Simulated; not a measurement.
Calculated with an electronic-structure code (gas phase, PBE0-D4/def2-TZVP geometries, no zero-point term in ΔE). CCSD(T)/CBS is the MP2 limit (def2-TZVPP, def2-QZVPP) plus CCSD(T) − MP2 in def2-TZVPP, frozen cores. This one scheme is used for every species. Functionals use def2-TZVPP. HSE06 is defined as in plane-wave codes. Each species was taken in one conformer, which may not be the lowest.

Reaction (cleavage of the Si–B bond): `CB[Si](F)(F)F` + `O[SiH](O)O` → `O[SiH](O)O[Si](F)(F)F` + `BC`

`CB[Si](F)(F)F`:

Z-matrix (Å, degrees):
```
C
B 1 1.543
H 1 1.091 2 115.0
H 1 1.108 2 102.0 3 113.5
H 1 1.091 2 116.3 3 -132.1
Si 2 2.010 1 122.8 3 156.2
H 2 1.198 1 120.1 3 -27.9
F 6 1.585 2 111.4 1 -122.3
F 6 1.585 2 113.5 1 -2.4
F 6 1.585 2 111.9 1 117.8
```

`O[SiH](O)O`:

```xyz
8

O    -0.858   -1.155    0.789
Si   -0.111   -0.173   -0.275
O     1.430    0.221    0.131
O    -0.908    1.251   -0.337
H    -1.121   -0.778    1.631
H    -0.138   -0.919   -1.548
H     2.086   -0.477    0.128
H    -0.380    2.030   -0.520
```

`O[SiH](O)O[Si](F)(F)F`:

Cartesian coordinates in Å:
```
O -2.146 1.023 -0.179
Si -0.597 1.009 0.311
O -0.373 0.294 1.762
O 0.328 0.120 -0.704
Si 1.334 -1.101 -0.871
F 1.819 -1.177 -2.361
F 2.600 -0.949 0.043
F 0.640 -2.466 -0.521
H -2.613 0.192 -0.287
H -0.162 2.412 0.280
H -0.832 0.643 2.527
```

`BC`:

Cartesian coordinates in Å:
```
B -0.491 -0.223 0.694
C 0.315 0.143 -0.576
H -1.215 0.576 1.216
H -0.357 -1.292 1.221
H -0.124 0.927 -1.196
H 1.249 0.572 -0.169
H 0.623 -0.703 -1.192
```

Task: Is it downhill or uphill in electronic energy at CCSD(T)/CBS, and by how much? (Estimate.)

Result: The calculation gave: Downhill: ΔE = -151.5 kJ/mol.

Task: What do these levels give: LDA (SPW92), revPBE-D4, BLYP-D4, PBE-QIDH, revPBE, r2SCAN0, HSE06, BHLYP, CAM-B3LYP, CCSD/def2-SVP, HF/def2-QZVPP, MP2/CBS(def2)? (Best estimate.)

Result: the program gave: LDA (SPW92) -125.5, revPBE-D4 -124.3, BLYP-D4 -138.5, PBE-QIDH -149.5, revPBE -118.3, r2SCAN0 -153.5, HSE06 -134.2, BHLYP -160.4, CAM-B3LYP -150.2, CCSD/def2-SVP -146.0, HF/def2-QZVPP -182.6, MP2/CBS(def2) -155.9 kJ/mol.

Largest T1 diagnostic among the species: 0.012.

From BLYP to BHLYP (50 % exact exchange), in def2-TZVPP and without D4, ΔE moves by −27.0 kJ/mol. In def2-TZVPP, CCSD(T) changes the Hartree–Fock value by +27.0 kJ/mol (the triples alone add +3.7 kJ/mol) and MP2 changes it by +22.5 kJ/mol.

Wall-clock times of runs on species here (7 to 11 atoms): revPBE-D4/def2-TZVPP single point (4 runs), 1.2 to 3 s each on 2 to 4 threads, plus one NVIDIA H100 GPU for one of the runs; PBE0-D4/def2-TZVPP single point (4 runs), 1.3 to 3.4 s each on 2 to 4 threads, plus one NVIDIA H100 GPU for one of the runs; MP2/def2-QZVPP single point (3 runs), 4.2 to 20 s each on 2 to 4 threads, plus one NVIDIA H100 GPU for one of the runs; PBE0-D4/def2-TZVP vibrational analysis (4 runs), 38 s to 2.2 min each on 2 to 4 threads, plus one NVIDIA H100 GPU for one of the runs. The processor wasn't recorded. Some GPUs were shared, and the program was a development build.
